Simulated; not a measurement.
Reactions of C2H6AlClO2, SMILES `C[O][Al]([Cl])[O]C`.

Calculated with an electronic-structure code (gas phase, PBE0-D4/def2-TZVP geometries, no zero-point term in ΔE). CCSD(T)/CBS is the MP2 limit (def2-TZVPP, def2-QZVPP) plus CCSD(T) − MP2 in def2-TZVPP, frozen cores. One conformer a species, not always the lowest.

Order these by ΔE at CCSD(T)/CBS, lowest first. (Best estimate.)
A. `C[O][Al]([Cl])[O]C` + `[NH2][AlH][SiH2]S` → `CS[SiH2][AlH][NH2]` + `C[O][Al]([OH])[Cl]`
B. `C[O][Al]([Cl])[O]C` + ethanol → `CCOC` + `C[O][Al]([OH])[Cl]`
C. `C[O][Al]([Cl])[O]C` + `N=C(O)Cl` → `C/N=C(/O)Cl` + `C[O][Al]([OH])[Cl]`

A (-11.6 kcal/mol), C (-9.1 kcal/mol), B (-5.4 kcal/mol).

Largest T1 diagnostic: 0.013, for `N=C(O)Cl`.

Wall times of runs on species here: PBE0-D4/def2-TZVP vibrational analysis (7 runs), 58 s to 5.2 min each. They ran on 2 to 4 threads of various Arm Neoverse and Intel Xeon processors (where recorded). Some shared hosts; development build.
